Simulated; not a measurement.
Results of a calculation; reference values are marked as such.
Fractional charge and spin in the 7s shell of lawrencium: the spin-up occupation runs from 0 to 1 and the spin-down occupation from 0 to 1; the fullest corner is Lr+, [Rn] 5f14 7s(up 1, down 1). Level of theory: scalar-relativistic Kohn-Sham, PBEsol, spin-polarised, spherical densities, point nucleus (a radial shooting solver on a logarithmic mesh with Libxc functionals). Energy (eV) above the fullest corner. The planes named below are the two flat planes that join the four corners, with an edge along up + down = one added electron.

down \ up,0,0.25,0.5,0.75,1
0,36.632,30.489,24.769,19.467,14.581
0.25,30.489,24.841,19.605,14.777,10.356
0.5,24.769,19.605,14.843,10.482,6.520
0.75,19.467,14.777,10.482,6.580,3.069
1,14.581,10.356,6.520,3.069,0.000

Corners above the fullest one (they belong to Lr2+ and the next ion): (up 1, down 0) 14.581 eV, (up 0, down 1) 14.581 eV, (up 0, down 0) 36.632 eV. With half an added electron in each spin the energy lies 0.262 eV from the planes (fractional-spin error, the static-correlation error of a stretched bond), and with half an added electron in spin up alone -0.837 eV (fractional-charge error). For a frontier s shell over closed shells the exact functional lies on the planes.

Timing: 15 timed runs behind this took 0.52 to 0.55 s of wall time each (median 0.54 s), on one thread of Arm Neoverse N1. The hosts were shared with other jobs, which can slow a run.
